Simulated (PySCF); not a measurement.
Identify the compound

An unknown has the formula C₆H₈O₂. Its calculated NMR data are:

$^{1}$H NMR (300 MHz, computed): δ 6.98 (m, 1H), 6.21 (m, 1H), 6.18 (m, 1H), 5.34 (m, 1H), 0.86 (m, 2H), 0.70 (m, 2H).

$^{13}$C{$^{1}$H} NMR (computed): δ 172.0 (C), 140.5 (CH2), 136.5 (CH), 49.1 (CH), 7.6 (CH2).

Method: GIAO PBE0/pcSseg-1 shieldings, GFN2-xTB structure, in PySCF (isolated molecule, rapidly exchanging positions averaged, one conformer, relativity neglected).

Chemical shifts δ = σref − σ; TMS for $^{1}$H, $^{13}$C, all at this level.

Question: Which of these isomers gave the spectra?
A. C=C(C)C(=C)C(=O)O
B. CCOc1ccco1
C. O=C1CCC(=O)CC1
D. CCCC#CC(=O)O
E. CO[C@@H]1CC=CC1=O
F. C=CC(=O)OC1CC1

Answer: F. 

- The formula gives 3 degrees of unsaturation (1 ring in the answer).
- 5 carbon signals for 6 carbons: some carbons are equivalent by symmetry or fast rotation.
- Carbon types of the structure: 1 × C, 2 × CH, 3 × CH2, which accounts for all hydrogens.
- δC 172.0: ester carbonyl carbon; lone-pair donation from the attached heteroatom keeps it upfield of a ketone carbonyl.
- δC 140.5: β carbon of a C=C–C=O unit; conjugation with the carbonyl draws π density from the β position.
- δC 136.5: α carbon of a C=C–C=O unit; as expected for a trigonal carbon in a double bond.
- δH 6.98, 6.21: hydrogen on a β carbon of a C=C–C=O unit; a vinylic proton, deshielded by the sp2 carbon and the C=C anisotropy.
- δH 5.34, 0.86, 0.70: hydrogen on a three-membered-ring carbon.

The others: CO[C@@H]1CC=CC1=O would give 6 carbon signals, not 5; C=C(C)C(=C)C(=O)O would give 6 carbon signals, not 5; CCCC#CC(=O)O would give 6 carbon signals, not 5; O=C1CCC(=O)CC1 would give 2 carbon signals, not 5; CCOc1ccco1 would give 6 carbon signals, not 5.

Shifts are as computed. Against solution values, carbons near 30 ppm lie about +3 ppm off and those near 130 ppm about +5 ppm (rms about the fit 2.1 ppm; single classes can miss by 10 ppm). Of 1328 compounds with measured shifts, 309 miss one by over three times the rms of a fit or turn the order of signals round; such compounds aren't used in these exercises. Signals without a measured value on file couldn't be tested in this way; 1H shifts scatter by 0.2 ppm about their fit, and single ones miss by 0.5 ppm. No couplings were computed; multiplicities are counted from neighbouring protons, with m where these are inequivalent, close in shift, in a saturated or five-membered ring or joined by F or P, and br s for small geminal =CH2 splittings.

Cost: 6 timed runs behind this (PBE0/pcSseg-1 NMR shielding; inputs of 16 atoms) took 17 to 43 s of wall time each (median 26 s), on one thread of various AMD EPYC and Arm Neoverse processors (where recorded). Some hosts were shared with other jobs.
